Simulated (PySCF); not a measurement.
## Spectroscopy problems

PySCF calculation with NMR shieldings at PBE0/pcSseg-1/GIAO and coordinates at the GFN2-xTB level; equivalent nuclei averaged, no relativistic terms, a single conformation, gas phase.

Chemical shifts δ = σref − σ; 1H (σref 31.72) and 13C (σref 186.93) against TMS, all at this level. Splittings of carbon signals by F and P are missing where no couplings were computed. Where no couplings were computed, multiplicities follow the n + 1 count of equivalent neighbours, and m marks all less simple cases (inequivalent or close neighbours, rings, F or P nearby). Shifts are as computed. Against solution values, carbons near 30 ppm lie about +3 ppm off and those near 130 ppm about +5 ppm. Of 1211 compounds with measured shifts, 218 miss one by over three times the rms of a fit or turn the order of signals round; such compounds aren't used in these exercises.

Q: C₁₀H₁₀O. 1H NMR (600 MHz, computed): δ 8.40 (s, 1H), 8.24 (d, 1H), 7.90 (d, 1H), 7.71 (m, 1H), 7.00 (m, 1H), 6.32 (m, 1H), 5.71 (m, 1H), 2.64 (s, 3H). 13C{1H} NMR (computed): δ 200.2, 144.6, 142.2, 140.5, 137.4, 134.0, 133.4, 132.5, 119.7, 28.8. What is it?

A: SMILES C=Cc1cccc(C(C)=O)c1. The formula gives 6 degrees of unsaturation (1 ring in the answer). 10 carbon signals for 10 carbons: no two carbons are equivalent. Carbon types of the structure: 3 × C, 5 × CH, 1 × CH2, 1 × CH3, which accounts for all hydrogens. δC 200.2: ketone carbonyl carbon; low-lying n→π* states of the double bond to the heteroatom give a large paramagnetic term (-256 ppm). δC 144.6: alkene CH; as expected for a trigonal carbon in a double bond. δC 137.4, 134.0, 133.4, 132.5: aromatic CH; the aromatic region. δC 119.7: terminal =CH2 carbon; as expected for a trigonal carbon in a double bond.

The shifts were computed for this structure.

Q: C₄H₁₁FO₂Si. 1H NMR (500 MHz, computed): δ 4.75 (m, 1H), 4.74 (s, 3H), 3.83 (m, 1H), 3.80 (s, 3H), 1.32 (d, 3H). 13C{1H} NMR (computed): δ 119.6 (CH), 73.8 (CH), 57.2 (CH3), 21.0 (CH3). Give a structure.

A: `InChI=1S/C4H11FO2Si/c1-3(7-8)4(5)6-2/h3-4H,1-2,8H3/t3-,4+/m0/s1`. Rings plus π bonds: 0. 4 carbon signals for 4 carbons: no two carbons are equivalent. Carbon types of the structure: 2 × CH, 2 × CH3, leaving 3 H on heteroatoms. δC 119.6: sp3 CH bonded to F and O; 2 electronegative neighbours deshield it. δC 73.8: sp3 CH bonded to O; deshielded by the electronegative neighbour. δC 57.2: methyl carbon bonded to O; the inductive effect lowers its shielding. δH 3.83: hydrogen on an sp3 CH bonded to O; its carbon carries O, which withdraws density.

The shifts were computed for this structure.

Time and hardware: of two timed runs behind this (PBE0/pcSseg-1 NMR shielding; inputs of 19 to 21 atoms), the shorter took 35 s of wall time and the longer 38 s, on one thread of AMD EPYC 9R45 or Arm Neoverse V1. The hosts were shared with other jobs, which can slow a run.
